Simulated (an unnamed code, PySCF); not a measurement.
**One recipe, two programs**

Each step was found twice, by two independent programs: unnamed code (Cholesky-factored integrals) and PySCF 2.14 (density fitting with its default auxiliary sets, JK sets also for MP2 and CCSD(T)), each with its own PBE0-D4/def2-TZVP structures. Gas-phase electronic energies, without zero-point energy, by CCSD(T) at an estimated basis limit (MP2 extrapolated from triple and quadruple zeta, plus CCSD(T) − MP2 in triple zeta); def2-TZVPP and QZVPP, frozen cores, on PBE0-D4/def2-TZVP structures. Extrapolation: Hartree–Fock as exp(−7.88 √X), correlation as X^−2.97. Barriers and step energies count from each program's own start structure, in kcal/mol.

| step | barrier, the unnamed code | barrier, PySCF | step energy, the unnamed code | step energy, PySCF |
| --- | --- | --- | --- | --- |
| SiNH₄Cl ([NH2][SiH2][Cl]) + HF → SiH₂ClF ([F][SiH2][Cl]) + NH₃ | 19.87 | 19.80 | -17.41 | -17.34 |
| GeH₃Br ([GeH3][Br]) + H₂ → GeH₄ + HBr | 54.73 | 54.48 | 13.49 | 13.48 |
| GeH₃F ([F][GeH3]) + H₂S → GeH₄S ([SH][GeH3]) + HF | 35.00 | 34.63 | -1.39 | -1.69 |
| CH₆OSi ([CH3][O][SiH3]) + HCl → SiH₃Cl ([SiH3][Cl]) + CH₄O ([CH3][OH]) | 18.84 | 18.53 | 0.74 | 0.62 |
| CH₅N ([CH3][NH2]) + BH₃S ([BH2][SH]) → CH₆BN ([BH2][NH][CH3]) + H₂S | 34.39 | 34.46 | 10.16 | 10.54 |

Where do the two programs differ most in the barrier, and how do such differences compare with 1 kcal/mol (0.043 eV)?

For GeH₃F ([F][GeH3]) + H₂S → GeH₄S ([SH][GeH3]) + HF, by 0.37 kcal/mol. All differences lie under 1 kcal/mol.

No T1 diagnostic of these runs exceeds 0.013. The filled d shells of Br, Ge are correlated in sets not built for that, so values that involve them are less sure.

Labels in which every atom is bracketed show which atoms are joined, not bond orders.

Wall times with 7 to 12 atoms in the input, where recorded: CCSD(T)/def2-TZVPP in the unnamed code (15 runs), 27 to 93 s each. They ran on 4 threads of various Arm Neoverse and Intel Xeon processors (where recorded). The times give a sense of scale. Some hosts were shared, so the times are rough. The unnamed code was a development build.
